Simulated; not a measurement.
Species: Cm5+. Configuration: [Rn] 5f5.

Method: Dirac Kohn-Sham, PBE, spin-unpolarised, spherical densities, finite nucleus; open shells are shared between the two j in proportion to 2j + 1; Fermi nuclear charge, rms radius 5.8153 fm; computed with a radial shooting solver on a logarithmic mesh with Libxc functionals.

Energy parts (eV):
total: -852656.32
kinetic: 1068217.73
electron-nucleus: -2217193.68
Hartree: 310360.81
exchange-correlation: -14041.18

Orbitals (lengths in bohr, moments of r in powers of bohr; r(max) is where P^2 peaks):
[
 {"orbital": "1s1/2", "occ.": "2", "eigenvalue (eV)": "-128421.0", "<r>": "0.01281", "r(max)": "0.007512", "<r^2>": "0.0002319", "<1/r>": "132.4", "small-component weight": "1.41e-01"},
 {"orbital": "2s1/2", "occ.": "2", "eigenvalue (eV)": "-24432.34", "<r>": "0.05290", "r(max)": "0.04546", "<r^2>": "0.003390", "<1/r>": "33.81", "small-component weight": "3.34e-02"},
 {"orbital": "2p1/2", "occ.": "2", "eigenvalue (eV)": "-23626.57", "<r>": "0.04254", "r(max)": "0.03201", "<r^2>": "0.002309", "<1/r>": "33.83", "small-component weight": "3.37e-02"},
 {"orbital": "2p3/2", "occ.": "4", "eigenvalue (eV)": "-18887.71", "<r>": "0.05333", "r(max)": "0.04148", "<r^2>": "0.003469", "<1/r>": "23.94", "small-component weight": "2.79e-02"},
 {"orbital": "3s1/2", "occ.": "2", "eigenvalue (eV)": "-6299.598", "<r>": "0.1380", "r(max)": "0.1286", "<r^2>": "0.02196", "<1/r>": "12.25", "small-component weight": "1.16e-02"},
 {"orbital": "3p1/2", "occ.": "2", "eigenvalue (eV)": "-5925.341", "<r>": "0.1292", "r(max)": "0.1186", "<r^2>": "0.01961", "<1/r>": "12.17", "small-component weight": "1.15e-02"},
 {"orbital": "3p3/2", "occ.": "4", "eigenvalue (eV)": "-4821.284", "<r>": "0.1486", "r(max)": "0.1373", "<r^2>": "0.02568", "<1/r>": "9.547", "small-component weight": "9.85e-03"},
 {"orbital": "3d3/2", "occ.": "4", "eigenvalue (eV)": "-4226.049", "<r>": "0.1278", "r(max)": "0.1053", "<r^2>": "0.01916", "<1/r>": "9.450", "small-component weight": "9.74e-03"},
 {"orbital": "3d5/2", "occ.": "6", "eigenvalue (eV)": "-4007.586", "<r>": "0.1334", "r(max)": "0.1102", "<r^2>": "0.02076", "<1/r>": "8.946", "small-component weight": "9.33e-03"},
 {"orbital": "4s1/2", "occ.": "2", "eigenvalue (eV)": "-1691.738", "<r>": "0.2987", "r(max)": "0.2856", "<r^2>": "0.1009", "<1/r>": "5.256", "small-component weight": "4.27e-03"},
 {"orbital": "4p1/2", "occ.": "2", "eigenvalue (eV)": "-1519.457", "<r>": "0.2961", "r(max)": "0.2809", "<r^2>": "0.09997", "<1/r>": "5.150", "small-component weight": "4.17e-03"},
 {"orbital": "4p3/2", "occ.": "4", "eigenvalue (eV)": "-1225.376", "<r>": "0.3336", "r(max)": "0.3167", "<r^2>": "0.1265", "<1/r>": "4.252", "small-component weight": "3.52e-03"},
 {"orbital": "4d3/2", "occ.": "4", "eigenvalue (eV)": "-950.8668", "<r>": "0.3286", "r(max)": "0.3037", "<r^2>": "0.1244", "<1/r>": "4.076", "small-component weight": "3.31e-03"},
 {"orbital": "4d5/2", "occ.": "6", "eigenvalue (eV)": "-897.5668", "<r>": "0.3396", "r(max)": "0.3138", "<r^2>": "0.1326", "<1/r>": "3.898", "small-component weight": "3.15e-03"},
 {"orbital": "4f5/2", "occ.": "6", "eigenvalue (eV)": "-536.2220", "<r>": "0.3249", "r(max)": "0.2642", "<r^2>": "0.1231", "<1/r>": "3.648", "small-component weight": "2.81e-03"},
 {"orbital": "4f7/2", "occ.": "8", "eigenvalue (eV)": "-521.8252", "<r>": "0.3302", "r(max)": "0.2686", "<r^2>": "0.1270", "<1/r>": "3.581", "small-component weight": "2.75e-03"},
 {"orbital": "5s1/2", "occ.": "2", "eigenvalue (eV)": "-431.1851", "<r>": "0.6135", "r(max)": "0.5864", "<r^2>": "0.4208", "<1/r>": "2.366", "small-component weight": "1.43e-03"},
 {"orbital": "5p1/2", "occ.": "2", "eigenvalue (eV)": "-361.7741", "<r>": "0.6342", "r(max)": "0.6003", "<r^2>": "0.4516", "<1/r>": "2.257", "small-component weight": "1.34e-03"},
 {"orbital": "5p3/2", "occ.": "4", "eigenvalue (eV)": "-288.2222", "<r>": "0.7127", "r(max)": "0.6724", "<r^2>": "0.5698", "<1/r>": "1.920", "small-component weight": "1.11e-03"},
 {"orbital": "5d3/2", "occ.": "4", "eigenvalue (eV)": "-185.7684", "<r>": "0.7842", "r(max)": "0.7173", "<r^2>": "0.6974", "<1/r>": "1.706", "small-component weight": "9.05e-04"},
 {"orbital": "5d5/2", "occ.": "6", "eigenvalue (eV)": "-174.6597", "<r>": "0.8107", "r(max)": "0.7401", "<r^2>": "0.7452", "<1/r>": "1.639", "small-component weight": "8.55e-04"},
 {"orbital": "6s1/2", "occ.": "2", "eigenvalue (eV)": "-110.0299", "<r>": "1.305", "r(max)": "1.218", "<r^2>": "1.896", "<1/r>": "1.031", "small-component weight": "3.81e-04"},
 {"orbital": "6p1/2", "occ.": "2", "eigenvalue (eV)": "-88.1868", "<r>": "1.423", "r(max)": "1.309", "<r^2>": "2.260", "<1/r>": "0.9352", "small-component weight": "3.20e-04"},
 {"orbital": "6p3/2", "occ.": "4", "eigenvalue (eV)": "-74.1571", "<r>": "1.612", "r(max)": "1.482", "<r^2>": "2.897", "<1/r>": "0.8041", "small-component weight": "2.53e-04"},
 {"orbital": "5f5/2", "occ.": "2.14286", "eigenvalue (eV)": "-63.4052", "<r>": "1.095", "r(max)": "0.8899", "<r^2>": "1.413", "<1/r>": "1.190", "small-component weight": "4.80e-04"},
 {"orbital": "5f7/2", "occ.": "2.85714", "eigenvalue (eV)": "-61.7658", "<r>": "1.117", "r(max)": "0.9056", "<r^2>": "1.470", "<1/r>": "1.165", "small-component weight": "4.63e-04"}
]

The highest occupied level is 5f7/2 at -61.766 eV. The density falls to 0.001 e/bohr^3 at r = 3.17 bohr. For comparison, the ionisation energy in NIST's Atomic Spectra Database is 69 eV (theoretical). In exact Kohn-Sham theory the highest level is minus the ionisation energy, but local and semilocal functionals leave it too shallow, through self-interaction and a potential that decays too fast; potentials with the right tail come closer. Summed over all electrons, <r^2> = 42.78 bohr^2, which gives a Langevin (diamagnetic) susceptibility term of -33.9 x 10^-6 cm^3/mol.

Beside tabulated values, note that spin-unpolarised runs miss the spin-polarisation part of the exchange energy of open shells.

Timing: the run behind this took 0.21 s on one thread (processor not recorded).
